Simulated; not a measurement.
A set of 12 reactions (group exchange), with CCSD(T)/CBS values in kJ/mol:

| reaction | ΔE |
| --- | --- |
| `NB([SiH3])C[SiH3]` + GeH₄ → `N[B]([SiH3])[GeH3]` + `C[SiH3]` | 7.5 |
| `[F][InH][SiH3]` + `SC1CO1` → `[F][InH][SH]` + `[SiH3]C1CO1` | -92.9 |
| `C[BH][GeH2][CH3]` + SiH₄ → `C[BH][GeH2][SiH3]` + CH₄ | -46.8 |
| `B[SiH2][SiH](N)F` + SiH₄ → `B[SiH2][SiH3]` + `N[SiH2]F` | -10.2 |
| `C[SiH2][BH][ZnH]` + `CC` → `C[CH2][ZnH]` + `B[SiH2]C` | 21.3 |
| `CCC(C)(C)S` + `OCO` → `CC(O)O` + `CCC(C)S` | -13.5 |
| `BC([SiH3])[SiH2]F` + `[GeH3][Br]` → `[BH2][GeH2][Br]` + `F[SiH2]C[SiH3]` | 38.4 |
| `CB(F)F` + `F[SiH](F)F` → `FB(F)[Si](F)(F)F` + CH₄ | 45.8 |
| `CB[SiH2]C` + `CSC` → `CBCSC` + `C[SiH3]` | -33.5 |
| `C=C[Si](O)(O)O` + `C=C` → `C=C[Si](O)(O)C=C` + H₂O | 108.2 |
| `SB(S)Br` + CH₄ → `CB(S)Br` + H₂S | 61.2 |
| `[SeH][SiH2][TeH]` + `C=CN=C` → `C=C/N=C\[SeH]` + `[SiH3][TeH]` | 91.1 |

Calculated with an electronic-structure code (gas phase, PBE0-D4/def2-TZVP geometries, no zero-point term in ΔE). CBS: MP2 limit from def2 TZ/QZ plus the TZ coupled-cluster correction, frozen cores. This one scheme is used for every species. Functionals use def2-TZVPP. B3LYP here is the variant with VWN-RPA as its local correlation; programs differ in this. def2 core potentials past Kr. For Br, Ge, In, Se, Te outer-core shells are correlated without core-valence functions, which leaves a few kJ/mol of doubt a bond. Scalar relativity is left out up to krypton. One conformer a species, not always the lowest.

(1) Give the mean, mean absolute and largest difference (level minus CCSD(T)/CBS, kJ/mol) for: PBE-D4, B3LYP-D4, ωB97X-V, ωB97M-V, B2PLYP, r2SCAN, PBE0, B3LYP, HF/def2-TZVPP, CCSD/def2-TZVPP, HF/def2-QZVPP, SCS-MP2/def2-QZVPP, HF/CBS(def2), CCSD/CBS(def2). (Estimate.)

The largest T1 diagnostic in the set is 0.016, for `[F][InH][SiH3]` (customary mark 0.02).

CCSD(T)/CBS is a level of theory with its own doubt, and the functionals carry their triple-zeta basis error, so these figures describe this set and don't rank the functionals.

Results:

(1) The program gave:
```tsv
level	mean	mean absolute	largest
PBE-D4	-0.7	7.8	16.1
B3LYP-D4	-0.1	3.8	-8.8
ωB97X-V	0.3	2.8	-5.5
ωB97M-V	0.9	2.9	5.9
B2PLYP	-0.2	2.6	8.3
r2SCAN	0.0	4.5	-10.8
PBE0	0.0	4.0	10.8
B3LYP	-0.7	4.3	-11.6
HF/def2-TZVPP	1.6	9.5	24.8
CCSD/def2-TZVPP	0.3	2.3	5.9
HF/def2-QZVPP	1.7	9.7	25.3
SCS-MP2/def2-QZVPP	0.3	3.4	7.0
HF/CBS(def2)	1.8	9.7	25.3
CCSD/CBS(def2)	0.1	1.8	3.8
```

Wall-clock times of runs on species here (3 to 18 atoms): PBE0-D4/def2-TZVPP single point (44 runs), 0.2 to 5.5 s each on 2 to 4 threads, plus one NVIDIA H100 GPU for 2 of the runs; wB97X-V/def2-TZVPP single point (44 runs), 0.45 to 12 s each on 2 to 4 threads, plus one NVIDIA H100 GPU for 2 of the runs; MP2/def2-QZVPP single point (31 runs), 4.2 to 49 s each on 2 to 4 threads, plus one NVIDIA H100 GPU for 2 of the runs; PBE0-D4/def2-TZVP vibrational analysis (33 runs), 0.8 s to 4.3 min each on 2 to 4 threads, plus one NVIDIA H100 GPU for one of the runs. They ran on various AMD EPYC, Arm Neoverse and Intel Xeon processors (where recorded). Some hosts and some GPUs were shared, and the program was a development build.
